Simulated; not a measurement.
```xyz
11

O    -2.4757   -0.3355   -1.4731
C    -1.3343   -0.7191   -1.3884
C    -0.3852   -0.2192   -0.4136
C    -0.4713    0.7139    0.5782
C     0.8012    0.7578    1.1935
C     1.5674   -0.1514    0.5311
O     0.8679   -0.7497   -0.4411
H    -0.9258   -1.4969   -2.0650
H    -1.3519    1.2872    0.8189
H     1.1148    1.3779    2.0178
H     2.5929   -0.4649    0.6418
```

Charge 0, multiplicity 1.

**Question.** List the ωB97M-V/def2-TZVPP orbital energies in eV (the Gaussian-basis code of the program). (An estimate is asked.)

**Answer.** Computed: Occupied: -528.59, -526.06, -284.09, -283.54, -283.25, -282.15, -281.99, -34.66, -32.15, -25.87, -24.77, -21.11, -20.01, -18.76, -17.68, -16.36, -16.22, -14.97, -14.43, -14.28, -13.77, -13.67, -10.98, -10.13, -9.31. Lowest empty: 0.29, 2.76, 3.33, 3.78, 3.82, 4.14, 4.57, 4.58.

Wall times of runs on this molecule (11 atoms): B97M-V/def2-TZVPP single point, 13 s; wB97M-V/def2-TZVPP single point, 16 s. They ran on 4 threads of Arm Neoverse V1. The hosts were shared, and the program was a development build.
